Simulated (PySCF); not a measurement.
## 29Si chemical shifts

PySCF 2.14.0 with density-fitted response routines calculation with GIAO PBE0/pcSseg-1 shieldings and coordinates at the GFN2-xTB level; one conformer, one averaged value for each set of equivalent atoms, gas phase, no relativistic terms.

Shieldings were converted by a linear fit to measured shifts: 29Si: δ = 279.94 − 0.822σ (rms 8.9 ppm, 72 shifts, 25.8 ppm with the 6 outliers that the fit left out vs TMS, solution or neat liquid). A few per cent of atoms miss by over 2 rms, more outside the fitted compound classes.

Task: Give the 29Si shifts of `C=CN([SiH3])[Si@H](N)C#N`, `N#C[Si](N)(N)[SiH]1CC1`, `N#C[C@@H]1C[Si@@H]1[SiH](N)N`, `CC[SiH2]P`, `O[Si@H]1NCC[SiH2]1`, `CN(C)C1=C(C[SiH3])C[SiH2]1`, `N#C[C@@H]1C[Si@@H](N)N[SiH2]1`, `C=C([SiH2]N)N(C)CC#CC`.

Result: 
```csv
compound,environment,δ (ppm)
[CH2:1]=[CH:2][N:3]([SiH3:4])[Si@H:5]([NH2:6])[C:7]#[N:8],"Si5: silicon bonded to C, 2 N, H",-46.4
[CH2:1]=[CH:2][N:3]([SiH3:4])[Si@H:5]([NH2:6])[C:7]#[N:8],"Si4: silicon bonded to N, 3 H",-60.7
[N:1]#[C:2][Si:3]([NH2:4])([NH2:5])[SiH:6]1[CH2:7][CH2:8]1,"Si3: silicon bonded to C, 2 N, Si",-40.0
[N:1]#[C:2][Si:3]([NH2:4])([NH2:5])[SiH:6]1[CH2:7][CH2:8]1,"Si6: silicon bonded to 2 C, Si, H, in a 3-membered ring",-153.2
[N:1]#[C:2][C@@H:3]1[CH2:4][Si@@H:5]1[SiH:6]([NH2:7])[NH2:8],"Si6: silicon bonded to 2 N, Si, H",-32.5
[N:1]#[C:2][C@@H:3]1[CH2:4][Si@@H:5]1[SiH:6]([NH2:7])[NH2:8],"Si5: silicon bonded to 2 C, Si, H, in a 3-membered ring",-139.2
CC[SiH2]P,"silicon bonded to C, P, 2 H",-43.0
[OH:1][Si@H:2]1[NH:3][CH2:4][CH2:5][SiH2:6]1,"Si2: silicon bonded to N, O, Si, H, in a 5-membered ring",-19.4
[OH:1][Si@H:2]1[NH:3][CH2:4][CH2:5][SiH2:6]1,"Si6: silicon bonded to C, Si, 2 H, in a 5-membered ring",-80.6
[CH3:1][N:2]([CH3:3])[C:4]1=[C:5]([CH2:6][SiH3:7])[CH2:8][SiH2:9]1,"Si9: silicon bonded to 2 C, 2 H, in a 4-membered ring",-51.6
[CH3:1][N:2]([CH3:3])[C:4]1=[C:5]([CH2:6][SiH3:7])[CH2:8][SiH2:9]1,"Si7: silicon bonded to C, 3 H",-66.5
[N:1]#[C:2][C@@H:3]1[CH2:4][Si@@H:5]([NH2:6])[NH:7][SiH2:8]1,"Si5: silicon bonded to C, 2 N, H, in a 5-membered ring",-15.0
[N:1]#[C:2][C@@H:3]1[CH2:4][Si@@H:5]([NH2:6])[NH:7][SiH2:8]1,"Si8: silicon bonded to C, N, 2 H, in a 5-membered ring",-22.0
C=C([SiH2]N)N(C)CC#CC,"silicon bonded to C, N, 2 H",-38.6
```

Timing: 8 timed runs behind this (PBE0/pcSseg-1 NMR shielding; inputs of 13 to 24 atoms) took 9.7 s to 3 min of wall time each (median 71 s), on one thread of Arm Neoverse N1 or Intel Xeon at 2.5 GHz (where recorded). Some hosts were shared, so the times are rough.
